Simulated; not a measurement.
B₈C₂, relaxed as a singlet with RKS PBE0-D4/def2-SVP, starting from the GFN2-xTB geometry. Force threshold 0.02 eV/Å.

The restricted singlet is unstable towards broken spin symmetry in Hartree–Fock (as tested in another run); at PBE0-D4/def2-SVP this wasn't settled. The structure comes from a short search, and lower isomers may exist.

Start:

```xyz
10

B    -0.6547    1.2164   -1.5153
B     0.2579   -1.4318    1.5980
B    -1.2001   -1.7545    1.2024
B    -1.9223   -1.1118    0.0151
B     1.5997    1.8442   -0.4720
B    -1.2943   -0.0960   -0.9722
B    -0.2235   -0.8440    0.0567
B     1.8328    0.6658    0.4865
C     0.4885    1.9949   -1.2878
C     1.1160   -0.4831    0.8886
```

(1) Estimate the energy that the relaxation releases and the steps that it takes.

(2) Does the start keep its bonding?

(3) Predict the relaxed structure.

Answers

(1) 1.58 eV, in 11 steps; 26 s on 4 threads of Arm Neoverse V1 on a shared host. No frequencies were taken in this run, so the end may be a saddle point.

(2) Bonds formed: B1–B5, B7–B8 (atoms count from 1).

(3) 
```xyz
10

B    -0.4276    1.3873   -1.4842
B     0.3151   -1.6692    1.6671
B    -1.1168   -1.9307    1.0457
B    -1.7791   -1.1057   -0.0806
B     1.2299    1.6240   -0.7056
B    -1.2256    0.1209   -0.8379
B    -0.1882   -0.6003    0.4191
B     1.3948    0.4647    0.4196
C     0.5850    2.3320   -1.7176
C     1.2125   -0.6230    1.2745
```
Bond lengths: 11 × B–B 1.54 to 1.91 Å; 5 × B–C 1.39 to 1.64 Å.
